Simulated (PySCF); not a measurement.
**Au(NCMe)Me (CC#[N]->[Au][CH3], C3H6AuN): shieldings with and without spin–orbit coupling**

Geometry (Å), atoms numbered from 1 in this order:
```xyz
11

Au    0.0270   -0.0007   -1.4382
N     0.0364    0.0028    0.6344
C     0.0204   -0.0037    1.7877
C    -0.0010   -0.0117    3.2354
H    -0.5643    0.8567    3.6064
H     1.0248    0.0331    3.6276
H    -0.4826   -0.9314    3.5976
C     0.0113   -0.0066   -3.4599
H    -1.0209   -0.0188   -3.8470
H     0.5328   -0.8947   -3.8533
H     0.5141    0.8892   -3.8597
```

Calculated values (PySCF integrals, density fitting): GIAO shieldings, PBE0/pcSseg-1 (x2c-TZVPall-2c with s functions decontracted on Au), isolated molecule, finite nuclei, PBE0-D3(BJ)/def2-SVP geometry.

Equivalent atoms are averaged.

Isotropic shieldings, scalar-relativistic X2C:
| atoms | σ (ppm) |
| --- | --- |
| Au1 | 6899 |
| N2 | 26.9 |
| C3 | 74.2 |
| C4 | 182.9 |
| C8 | 195.6 |
| H5/H6/H7 | 29.20 |
| H9/H10/H11 | 31.35 |

Question: What does spin–orbit coupling add to each value?

Answer: 
```json
{"atoms": "Au1", "place against the nearest atom past Zn": "itself", "spin change": "+4422", "σ, full (ppm)": "11321"}
{"atoms": "N2", "place against the nearest atom past Zn": "bonded", "spin change": "-30.5", "σ, full (ppm)": "-3.6"}
{"atoms": "C3", "place against the nearest atom past Zn": "2 bonds away", "spin change": "-3.9", "σ, full (ppm)": "70.3"}
{"atoms": "C4", "place against the nearest atom past Zn": "3 bonds away", "spin change": "-0.4", "σ, full (ppm)": "182.5"}
{"atoms": "C8", "place against the nearest atom past Zn": "bonded", "spin change": "+7.4", "σ, full (ppm)": "203.0"}
{"atoms": "H5/H6/H7", "place against the nearest atom past Zn": "4 bonds away", "spin change": "+0.32", "σ, full (ppm)": "29.52"}
{"atoms": "H9/H10/H11", "place against the nearest atom past Zn": "2 bonds away", "spin change": "-0.64", "σ, full (ppm)": "30.71"}
```

Spin change: spin–orbit X2C less spin-free X2C; at a heavy nucleus it also holds the spin-dependent field terms, which shield all compounds of the element alike (a few ppm at F already). Among H and C the largest spin change is at C8 (bonded): shielded by 7.4 ppm, so its chemical shift falls against a spin-free estimate.

Question: How much does spin–orbit coupling lower the total energy, and what happens to the HOMO–LUMO gap?

Answer: With screened-nuclear spin–orbit coupling the energy falls by 512.4 eV, nearly all of it in the cores of the heavy atoms; the gap goes from 5.76 to 5.66 eV.

Timing: of two timed runs behind this (inputs of 11 atoms), the shorter needed 59 s of wall time and the longer 4.2 min, on one thread of Arm Neoverse V2. The hosts were shared with other jobs.
